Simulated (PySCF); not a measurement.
Al2(mu-Br)2(H)4 (Al2Br2H4), SMILES [AlH2][Br].[AlH2][Br] (of the two monomers; the molecule is their bridged dimer), neutral, multiplicity 1.

Geometry optimised at PBE0-D3(BJ)/def2-SVP. The isomer is the one that the SMILES or the coordinates give; other isomers of the formula were not compared.

Calculation: TDA-PBE/def2-SVPD (PySCF).

Vertical excitations. Isolated molecule, no solvent. State labels are in the subgroup C2v.

### Question
Give excitation energies, oscillator strengths and character. (The exact figures need the calculation; the answer reports its results.)

### Answer

```tsv
state	symmetry	energy (eV)	λ (nm)	f	main pairs
S1	B2	5.17	240	0.000	HOMO→LUMO 100 %
S2	B1	5.63	220	0.000	HOMO→LUMO+1 99 %
S3	A2	5.79	214	0.000	HOMO−1→LUMO 99 %
S4	A1	6.08	204	0.000	HOMO→LUMO+2 90 %
S5	A2	6.15	202	0.000	HOMO−2→LUMO 100 %
S6	A1	6.22	199	0.009	HOMO−3→LUMO 93 %
S7	A1	6.26	198	0.008	HOMO−1→LUMO+1 88 %
S8	A2	6.64	187	0.000	HOMO−3→LUMO+1 85 %, HOMO→LUMO+4 15 %
S9	B1	6.70	185	0.000	HOMO−1→LUMO+2 99 %
S10	A2	6.71	185	0.000	HOMO→LUMO+4 84 %, HOMO−3→LUMO+1 15 %
T1	B2	4.99	249	0	HOMO→LUMO 99 %
T2	B1	5.45	228	0	HOMO→LUMO+1 99 %
T3	A2	5.52	225	0	HOMO−1→LUMO 97 %
T4	A1	5.88	211	0	HOMO→LUMO+2 61 %, HOMO−1→LUMO+1 37 %
```
Triplets are in the Tamm–Dancoff approximation.
